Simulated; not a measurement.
# A geometry optimisation of CH5BClGa with PBE0-D3(BJ)/pcseg-1

The starting geometry of this gas-phase singlet was optimised with GFN2-xTB.

```yaml
atoms:
  - { symbol: C, position_ang: [-0.6521, -0.2431, 1.3995] }
  - { symbol: B, position_ang: [-1.1535, -0.6782, -0.0446] }
  - { symbol: Cl, position_ang: [2.5483, 0.8289, -2.5126] }
  - { symbol: Ga, position_ang: [0.7885, 0.1248, -1.4474] }
  - { symbol: H, position_ang: [-1.0466, -1.8059, -0.3716] }
  - { symbol: H, position_ang: [-1.9563, -0.0133, -0.5952] }
  - { symbol: H, position_ang: [0.2743, -0.7325, 1.7055] }
  - { symbol: H, position_ang: [-0.5190, 0.8346, 1.5104] }
  - { symbol: H, position_ang: [-1.4069, -0.5334, 2.1316] }
```

Problem. Predict what it relaxes into with PBE0-D3(BJ)/pcseg-1.

Solution. A new bond forms, giving a structure given below by its coordinates. Contacts that close: B2–Ga4 (2.53 → 2.14 Å).

The energy falls by 0.18 eV over 14 steps:

```tsv
step	E − E(last) (eV)
1	0.183
2	0.098
4	0.028
5	0.023
7	0.009
8	0.006
10	0.001
11	0.000
13	0.000
14	0.000
```

Final geometry (Å):

| atom | x (Å) | y (Å) | z (Å) |
| --- | --- | --- | --- |
| C | -0.7311 | -0.2670 | 1.5122 |
| B | -0.8125 | -0.5118 | -0.0516 |
| Cl | 2.0652 | 0.5429 | -2.9987 |
| Ga | 0.8502 | 0.1686 | -1.2225 |
| H | -0.6648 | -1.6409 | -0.4912 |
| H | -1.5710 | 0.1654 | -0.7269 |
| H | 0.0958 | -0.7889 | 2.0086 |
| H | -0.6962 | 0.7899 | 1.8026 |
| H | -1.6589 | -0.6762 | 1.9429 |

Frequencies at the end are all real (lowest 32 cm⁻¹). Run with an electronic-structure code, 32 s on 2 threads of Arm Neoverse V1, with other jobs on the host.
